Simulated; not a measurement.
Q: Ionisation ladder of einsteinium, from Es to Es21+. Each ion is in the ground configuration listed by NIST, and IE = E(next ion) - E(this ion). Calculated with a radial shooting solver on a logarithmic mesh with Libxc functionals: non-relativistic Kohn-Sham, PBE, spin-polarised, spherical densities, point nucleus; open shells are filled with parallel spins first (spin-orbit coupling, left out, can overturn this in heavy ions); relativity is left out, which matters for an element this heavy.

| species | configuration | IE, Delta-SCF (eV) | -e(HOMO) (eV) | HOMO | <r> HOMO (bohr) |
|---|---|---|---|---|---|
| Es | [Rn] 5f11 7s2 | 5.316 | 3.290 | 7s down | 4.68 |
| Es+ | [Rn] 5f11 7s1 | 10.504 | 8.136 | 7s up | 4.17 |
| Es2+ | [Rn] 5f11 | 32.606 | 24.888 | 5f down | 1.06 |
| Es3+ | [Rn] 5f10 | 48.929 | 40.556 | 5f down | 1.02 |
| Es4+ | [Rn] 5f9 | 66.432 | 57.498 | 5f down | 0.991 |
| Es5+ | [Rn] 5f8 | 84.969 | 75.539 | 5f down | 0.965 |
| Es6+ | [Rn] 5f7 | 109.91 | 91.958 | 6p down | 1.53 |
| Es7+ | [Rn] 5f6 | 130.72 | 108.42 | 6p down | 1.49 |
| Es8+ | [Rn] 5f5 | ? | 125.51 | 6p down | 1.45 |
| Es9+ | [Rn] 5f4 | ? | 143.19 | 6p down | 1.41 |
| Es10+ | [Hg] 5f7 6p2 | 179.26 | 155.15 | 6p up | 1.42 |
| Es11+ | [Hg] 5f6 6p2 | 202.35 | 173.16 | 6p up | 1.39 |
| Es12+ | [Hg] 5f5 6p2 | 226.14 | 191.68 | 6p up | 1.36 |
| Es13+ | [Hg] 5f4 6p2 | 218.89 | 210.70 | 6p up | 1.33 |
| Es14+ | [Hg] 5f4 6p1 | 235.31 | 227.08 | 6p up | 1.31 |
| Es15+ | [Hg] 5f4 | 290.19 | 264.78 | 6s down | 1.25 |
| Es16+ | [Hg] 5f3 | 316.16 | 286.06 | 6s down | 1.22 |
| Es17+ | [Hg] 5f2 | 342.71 | 307.79 | 6s down | 1.20 |
| Es18+ | [Hg] 5f1 | 369.80 | 329.94 | 6s down | 1.19 |
| Es19+ | [Hg] | ? | 352.52 | 6s | 1.17 |
| Es20+ | [Xe] 4f14 5d10 6s1 | 382.11 | 372.73 | 6s up | 1.16 |
| Es21+ | [Xe] 4f14 5d10 | ? | 569.64 | 5d | 0.702 |

Estimate the withheld Delta-SCF values.

A: Es8+: 152.34 eV (NIST 137); Es9+: 92.584 eV (NIST 157); Es19+: 361.76 eV (NIST 398); Es21+: 585.19 eV (NIST 576).

Cost: 23 timed runs behind this took 0.28 to 5.8 s of wall time each (median 0.33 s), on one thread (processor not recorded).
